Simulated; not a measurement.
The numbers below are computed, except where a source is named.
Isoelectronic series with 1 electrons, each ion in its NIST ground configuration. Code: a radial shooting solver on a logarithmic mesh with Libxc functionals. Model: non-relativistic Kohn-Sham, PBE, spin-polarised, spherical densities, point nucleus; open shells are filled with parallel spins first (spin-orbit coupling, left out, can overturn this in heavy ions). Total energies (hartree) and screening constants sigma, defined by e = -(Z - sigma)^2 / (2 n^2) hartree:

ion    configuration  E (hartree)  1s up
H                1s1     -0.49999  0.253
C5+              1s1    -17.96762  0.237
S15+             1s1   -127.90194  0.236
Sc20+            1s1   -220.36912  0.236
Fe25+            1s1   -337.83630  0.236
Ga30+            1s1   -480.30349  0.235
Kr35+            1s1   -647.77068  0.235
Nb40+            1s1   -840.23787  0.235
Pd45+            1s1  -1057.70506  0.235
Sb50+            1s1  -1300.17226  0.235
Ba55+            1s1   -1567.6395  0.235
Pm60+            1s1   -1860.1067  0.235
Dy65+            1s1   -2177.5738  0.235
Lu70+            1s1   -2520.0410  0.235
Os75+            1s1   -2887.5082  0.235
Tl80+            1s1   -3279.9754  0.235
Rn85+            1s1   -3697.4426  0.235
Pa90+            1s1   -4139.9098  0.235

Time and hardware: 18 timed runs behind this needed 0.02 to 0.03 s of wall time each (median 0.03 s), on one thread (processor not recorded).
